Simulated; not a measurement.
U3+, configuration [Rn] 5f3.

Calculated with a radial shooting solver on a logarithmic mesh with Libxc functionals: scalar-relativistic Kohn-Sham, LDA (Slater exchange, VWN5 correlation), spin-polarised, spherical densities, finite nucleus; open shells are filled with parallel spins first (spin-orbit coupling, left out, can overturn this in heavy ions); Fermi nuclear charge, rms radius 5.8571 fm.

Energy parts (hartree):
total: -27946.2066
kinetic: 32808.6629
electron-nucleus: -70632.2194
Hartree: 10334.6621
exchange-correlation: -457.3122

Orbitals (lengths in bohr, moments of r in powers of bohr):
orbital,occ.,eigenvalue (hartree),<1/r>
1s down,1,-4257.663,122.4
1s up,1,-4257.663,122.4
2s up,1,-796.9216,28.87
2s down,1,-796.9211,28.87
2p up,3,-663.0417,24.15
2p down,3,-663.0414,24.15
3s up,1,-201.8411,10.65
3s down,1,-201.8316,10.65
3p up,3,-164.6539,9.315
3p down,3,-164.6441,9.316
3d up,5,-132.2054,8.646
3d down,5,-132.1975,8.646
4s up,1,-52.02170,4.649
4s down,1,-52.01450,4.648
4p up,3,-39.86301,4.091
4p down,3,-39.85638,4.091
4d up,5,-27.57905,3.696
4d down,5,-27.57183,3.696
4f up,7,-14.54981,3.353
4f down,7,-14.53959,3.353
5s up,1,-12.23527,2.098
5s down,1,-12.20140,2.101
5p up,3,-8.46716,1.809
5p down,3,-8.42343,1.813
5d up,5,-4.49744,1.497
5d down,5,-4.44311,1.500
6s up,1,-2.62339,0.9012
6s down,1,-2.56518,0.8971
6p up,3,-1.70145,0.7265
6p down,3,-1.65482,0.7196
5f up,3,-0.97881,0.9420
5f down,0,-0.92218,0.9333

The highest occupied level is 5f up at -26.635 eV. Spin moment in Bohr magnetons: 3. For comparison, the ionisation energy in NIST's Atomic Spectra Database is 37 eV (measured). In exact Kohn-Sham theory the highest level is minus the ionisation energy, but local and semilocal functionals leave it too shallow, through self-interaction and a potential that decays too fast; potentials with the right tail come closer.

Time and hardware: the run behind this took 0.33 s (wall time) on one thread (processor not recorded).
